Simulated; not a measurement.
Reactions of C4H6O2, SMILES `C=C(O)CC=O`.

Isolated molecules relaxed with PBE0-D4/def2-TZVP; ΔE leaves out vibrations. CBS: MP2 limit from def2 TZ/QZ plus the TZ coupled-cluster correction, frozen cores. This one scheme is used for every species, atoms too. DFT in def2-TZVPP. No spin–orbit coupling; open shells (•) take unrestricted orbitals. Spin–orbit coupling would lower the free atoms: a little for C, O. def2 core potentials past Kr. For Sn outer-core shells are correlated without core-valence functions, so the limit isn't a true one: a few kJ/mol of doubt a bond, and 10 to 20 or more in all where bonds break to atoms. One conformer a species, not always the lowest.

```json
{"reaction": "`C=C(O)CC=O` + H₂ → `C=CCC=O` + H₂O", "B2PLYP (kcal/mol)": "-15.9", "MP2/CBS(def2) (kcal/mol)": "-16.9", "ωB97M-V (kcal/mol)": "-14.6", "CCSD(T)/CBS(def2) (kcal/mol)": "-17.2"}
{"reaction": "`C=C(O)CC=O` → `COC1C=CO1`", "B2PLYP (kcal/mol)": "36.4", "MP2/CBS(def2) (kcal/mol)": "34.9", "ωB97M-V (kcal/mol)": "34.6", "CCSD(T)/CBS(def2) (kcal/mol)": "34.9"}
{"reaction": "`C=C(O)CC=O` → `O=CC1(O)CC1`", "B2PLYP (kcal/mol)": "7.7", "MP2/CBS(def2) (kcal/mol)": "4.7", "ωB97M-V (kcal/mol)": "5.7", "CCSD(T)/CBS(def2) (kcal/mol)": "7.1"}
{"reaction": "`C=C(O)CC=O` + CH₃SH → `C=C(O)SC` + acetaldehyde", "B2PLYP (kcal/mol)": "0.9", "MP2/CBS(def2) (kcal/mol)": "0.2", "ωB97M-V (kcal/mol)": "1.2", "CCSD(T)/CBS(def2) (kcal/mol)": "1.2"}
{"reaction": "`C=C(O)CC=O` + `[NH2][SnH2][OH]` → `O=C[NH][SnH2][OH]` + `C=C(C)O`", "B2PLYP (kcal/mol)": "-23.1", "MP2/CBS(def2) (kcal/mol)": "-22.6", "ωB97M-V (kcal/mol)": "-23.2", "CCSD(T)/CBS(def2) (kcal/mol)": "-22.0"}
{"reaction": "`C=C(O)CC=O` + HCl → `C=C(O)CCl` + `C=O`", "B2PLYP (kcal/mol)": "13.8", "MP2/CBS(def2) (kcal/mol)": "14.2", "ωB97M-V (kcal/mol)": "14.4", "CCSD(T)/CBS(def2) (kcal/mol)": "14.1"}
{"reaction": "`C=C(O)CC=O` → `O=C1CCCO1`", "B2PLYP (kcal/mol)": "-26.5", "MP2/CBS(def2) (kcal/mol)": "-28.3", "ωB97M-V (kcal/mol)": "-28.4", "CCSD(T)/CBS(def2) (kcal/mol)": "-26.9"}
{"reaction": "`C=C(O)CC=O` → 4 C• + 6 H• + 2 O•", "B2PLYP (kcal/mol)": "1214.0", "MP2/CBS(def2) (kcal/mol)": "1254.3", "ωB97M-V (kcal/mol)": "1228.6", "CCSD(T)/CBS(def2) (kcal/mol)": "1223.3"}
{"reaction": "`C=C(O)CC=O` + `OC(F)[SiH3]` → `O=COC(F)[SiH3]` + `C=C(C)O`", "B2PLYP (kcal/mol)": "-11.3", "MP2/CBS(def2) (kcal/mol)": "-9.8", "ωB97M-V (kcal/mol)": "-10.7", "CCSD(T)/CBS(def2) (kcal/mol)": "-9.7"}
{"reaction": "`C=C(O)CC=O` + NH₃ → `C=C(N)O` + acetaldehyde", "B2PLYP (kcal/mol)": "-0.4", "MP2/CBS(def2) (kcal/mol)": "2.0", "ωB97M-V (kcal/mol)": "0.0", "CCSD(T)/CBS(def2) (kcal/mol)": "2.0"}
```

Largest T1 diagnostic: 0.016, for `O=C[NH][SnH2][OH]`.

Wall-clock times of runs on species here (2 to 12 atoms): PBE0-D4/def2-TZVPP single point (20 runs), 0.05 to 5.5 s each; B97M-V/def2-TZVPP single point (13 runs), 0.15 to 17 s each; wB97M-V/def2-TZVPP single point (20 runs), 0.15 to 19 s each; PBE0-D4/def2-TZVP vibrational analysis (13 runs), 0.15 s to 5.1 min each; PBE0-D4/def2-TZVP relaxation (20 runs), 0.15 to 61 s each; CCSD(T)/def2-TZVPP single point (20 runs), 0.1 s to 7.4 min each. They ran on 2 to 4 threads of various AMD EPYC, Arm Neoverse and Intel Xeon processors (where recorded). Some hosts were shared, so the times are rough. The program was a development build.
